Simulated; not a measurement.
System: H₄BNO₂, charge 0, singlet. H4BNO2 (aminoboronic acid, SMILES NB(O)O).
B3LYP-D3(BJ)/def2-TZVP minimum from the program:
```xyz
8

B     -0.0046     0.0010    -0.0027
O     -0.9180    -1.0316    -0.1170
H     -1.7191    -0.8238    -0.6018
O     -0.1890     1.2647    -0.5343
H     -1.0133     1.3992    -1.0058
N      1.1890    -0.2504     0.6995
H      1.8969     0.4498     0.8226
H      1.3915    -1.1423     1.1120
```

Atomisation energy term by term, kcal/mol (programs: the program). Open shells are spin-unrestricted; no spin-orbit coupling. Cores are frozen in correlated methods. Rows without X2C or -DK are non-relativistic. CBS(X,Y): correlation extrapolated as X^-3, Hartree-Fock from the larger set. A bracket is a step between two methods taken in the basis named. 'core' is core correlation in cc-pwCVTZ, 'X2C' scalar relativity in cc-pVTZ-DK, both at CCSD(T). Where a partner has so few electrons that a lower coupled-cluster level is exact, that level stands in.

```csv
term,basis,kcal/mol
Hartree-Fock,cc-pVQZ,557.94
CCSD correlation,"CBS(cc-pVTZ,cc-pVQZ)",216.33
(T),"CBS(cc-pVTZ,cc-pVQZ)",13.98
CCSDT(Q) - CCSD(T),cc-pVDZ,0.81
core correlation,cc-pwCVTZ,3.07
scalar relativity,"X2C, cc-pVTZ-DK",-0.95
minus zero-point energy,"B3LYP-D3(BJ)/def2-TZVP, harmonic",-37.55
sum: D0,,753.6
```
